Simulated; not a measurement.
Task: Species: Ra9+. Configuration: [Xe] 4f14 5d10 5f1 (not the ground configuration). Method: Dirac Kohn-Sham, LDA (Slater exchange, Perdew-Zunger correlation), spin-unpolarised, spherical densities, finite nucleus; open shells are shared between the two j in proportion to 2j + 1; Fermi nuclear charge, rms radius 5.7211 fm; computed with a radial shooting solver on a logarithmic mesh with Libxc functionals. Some entries of the table are withheld. Estimate them.

orbital      occ.  eigenvalue (eV)  <r> (bohr)
1s1/2           2        -103939.9     0.01458
2s1/2           2        -19179.86     0.06050
2p1/2           2        -18491.62     0.04922
2p3/2           4        -15419.56     0.05891
3s1/2           2        -4842.371      0.1573
3p1/2           2        -4525.805         (1)
3p3/2           4        -3826.620         (2)
3d3/2           4        -3309.551      0.1432
3d5/2           6        -3164.398      0.1484
4s1/2           2        -1272.699      0.3439
4p1/2           2        -1131.480         (3)
4p3/2           4        -953.1331         (4)
4d3/2           4        -723.7670      0.3778
4d5/2           6        -690.6031      0.3888
4f5/2           6        -389.9853      0.3845
4f7/2           8        -381.7283      0.3901
5s1/2           2        -353.2089      0.7296
5p1/2           2        -300.2111      0.7636
5p3/2           4        -260.2744      0.8425
5d3/2           4        -182.3045      0.9552
5d5/2           6        -176.4246      0.9820
5f5/2    0.428571         -96.3470       1.357
5f7/2    0.571429         -95.5953       1.372

Result: 
(1) 3p1/2 <r> (bohr): 0.1481
(2) 3p3/2 <r> (bohr): 0.1656
(3) 4p1/2 <r> (bohr): 0.3430
(4) 4p3/2 <r> (bohr): 0.3787

The run behind this took 0.16 s of wall time on one thread (processor not recorded).
